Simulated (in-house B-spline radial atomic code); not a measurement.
A calculation on U¹⁸⁺ (with a hole in an inner shell): its settings, and results tabulated from the run. Computed with an all-electron radial atomic-structure program (B-spline basis): Dirac-Hartree-Fock, average of configuration, Fermi nucleus of rms radius 5.8571 fm.

Command:
```bash
python run_scf.py task.json out
```
Settings (nuclear radius in fm, mass in u):
```
Z                92
configuration    1s2 2s2 2p6 3s2 3p6 3d10 4s2 4p6 4d10 4f14 5s1 5p6 5d7
hamiltonian      dirac
method           hf
spin_polarised   False
nucleus          fermi
rms_radius       5.8571
atomic_mass      238.05079
speed_of_light   137.035999084
```

Output (hartree, bohr):
```
 radial grid: 62 intervals, B-splines of order 8, outer radius 7.754 bohr

 iter        energy (Eh)    residual
    1      -27882.773127    2.32e+00
    2      -27927.636645    1.32e+00
    3      -27938.257705    3.32e-01
    4      -27939.018767    8.95e-02
    5      -27939.068548    4.09e-02
    6      -27939.080634    3.70e-03
    7      -27939.080691    2.81e-04
    8      -27939.080692    1.34e-05
    9      -27939.080692    5.23e-07

 total energy                    -27939.08069
 kinetic                           34156.3238
 electron-nucleus                 -71054.4883
 electron-electron                  8959.0839

 first-order corrections (not in the total)
   Gaunt                            41.9380
   retardation                      -4.4193
   frequency dependence             -1.0048
   self-energy                      33.8332
   Uehling                          -8.4286
   Wichmann-Kroll                    0.4490
   recoil                            0.0367

 orbital      occ     eigenvalue          <r>       <r^2>       <1/r>     <1/r^3>     <1/r^2>       r_max    small
 1s1/2      2.000     -4292.8550    0.0136583 0.000262028     122.409           -       40892    0.008132  1.27e-01
 2s1/2      2.000      -819.7554    0.0565266  0.00385739     30.9602           -     6492.77     0.04855  3.00e-02
 2p1/2      2.000      -790.0332    0.0458296   0.0026639     30.8821           -     2076.76      0.0347  3.01e-02
 2p3/2      4.000      -649.2062    0.0560156  0.00382551     22.7778     35260.5     712.643     0.04359  2.55e-02
 3s1/2      2.000      -220.0476     0.147021   0.0249012       11.28           -     1534.15      0.1369  1.03e-02
 3p1/2      2.000      -206.5754     0.138236   0.0224089     11.1789           -     508.548      0.1269  1.03e-02
 3p3/2      4.000      -173.7730     0.156471   0.0284864     9.04603     8782.27     177.789      0.1444  8.93e-03
 3d3/2      4.000      -152.5035     0.135141   0.0214389     8.92839      1554.7     100.471      0.1112  8.78e-03
 3d5/2      6.000      -145.8973     0.140537    0.023058     8.49658     1198.88     88.9144      0.1159  8.44e-03
 4s1/2      2.000       -67.4913     0.319628    0.115392     4.82267           -     414.908      0.3049  3.72e-03
 4p1/2      2.000       -61.3967     0.317703      0.1149     4.72031           -     136.777      0.3009  3.63e-03
 4p3/2      4.000       -52.6956     0.352136     0.14081     4.01555     2340.46     49.1464      0.3341  3.16e-03
 4d3/2      4.000       -42.8947      0.34918    0.140421     3.82787     389.644     26.6283      0.3222  2.94e-03
 4d5/2      6.000       -41.2774     0.359678    0.148743      3.6782     293.169     23.6249       0.332  2.81e-03
 4f5/2      6.000       -28.3746     0.347645    0.140903     3.40985     72.2058     14.0696      0.2827  2.46e-03
 4f7/2      8.000       -27.9565     0.352748    0.144898     3.35391     67.6956     13.5622       0.287  2.41e-03
 5s1/2      1.000       -25.0498     0.654011    0.476537     2.18257           -     110.121      0.6286  1.24e-03
 5p1/2      2.000       -22.3194     0.675441    0.509843     2.08304           -     34.9432      0.6445  1.16e-03
 5p3/2      4.000       -20.0843     0.738173    0.607706     1.83848     588.268     13.0345      0.7072  1.01e-03
 5d3/2      2.800       -16.2821     0.792152    0.704666     1.68066     90.3228     6.75666      0.7496  8.81e-04
 5d5/2      4.200       -15.9125     0.811755    0.739336     1.62925     67.8902     6.05487      0.7693  8.47e-04
```

Run time, properties included: 1.1 s on 1 thread of Arm Neoverse V1 (shared host).

For the Dirac Hamiltonian the kinetic term is c α·p + (β - 1)c².
